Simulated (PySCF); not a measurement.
Two-component Hartree-Fock for Ac(51+) (actinium, charge +51)

Start: [Kr] 4d2; 4d3/2 filled at m_j = +1/2, +3/2. Calculated with PySCF 2.14 in an even-tempered Gaussian basis (16 s from 7.7 bohr⁻², ratio 2.8; 14 p from 10 bohr⁻², ratio 2.8; 9 d from 10 bohr⁻², ratio 2.8; 3 f from 36 bohr⁻², ratio 3): generalised Hartree-Fock with the X2C-1e Hamiltonian and a Gaussian nucleus; one run each with spin-orbit coupling (SO) switched off, then screened by Boettger's factors.

```tsv
spinor shell	electrons	ε, spin-free (eV)	ε, screened SO (eV)	weight of nominal j (screened SO)	rms radius, screened SO (bohr)
1s1/2	2	-110096.0	-110028.8	1.000	0.0161
2s1/2	2	-22679.2	-22656.0	1.000	0.0650
2p1/2	2	-19518.7	-21904.0	1.000	0.0546
2p3/2	4	-19518.7	-18643.6	1.000	0.0637
3s1/2	2	-7647.6	-7638.7	1.000	0.164
3p1/2	2	-6740.9	-7305.2	1.000	0.156
3p3/2	4	-6740.9	-6525.5	1.000	0.173
3d3/2	4	-5916.5	-6011.2	1.000	0.150
3d5/2	6	-5916.5	-5845.3	1.000	0.154
4s1/2	2	-3518.6	-3515.2	1.000	0.344
4p1/2	2	-3186.4	-3375.6	1.000	0.337
4p3/2	4	-3186.4	-3112.7	1.000	0.364
4d3/2	2	-2883.3	-2911.2	0.999	0.346
```

```
   quantity     spin-free   screened SO
E (hartree)  -23768.65322  -23838.05951
        M_J             2             2
       ⟨J²⟩         8.001         6.005
       ⟨L²⟩        12.001        10.194
       ⟨S²⟩         2.000         1.656
```

Each row is a mean over spinors that exchange with the open shell spreads, by up to 21.796 eV (4p1/2).

Breit and QED terms are absent; they matter most for the inner s and p1/2 levels.

Densities and radii are taken from the X2C orbitals without a picture-change correction, which distorts them close to the nucleus.

Without spin-orbit coupling the j labels of p, d and f shells carry no meaning; the spin-free column gives the mean over the occupied spinors of each nl shell, and its ⟨J²⟩ belongs to a mixture of degenerate components.

Of two timed runs behind this, the shorter needed 7.3 s of wall time and the longer 20 s, on one thread of Arm Neoverse V1. The hosts were shared with other jobs. Work shared with other runs, such as the integrals, isn't counted.
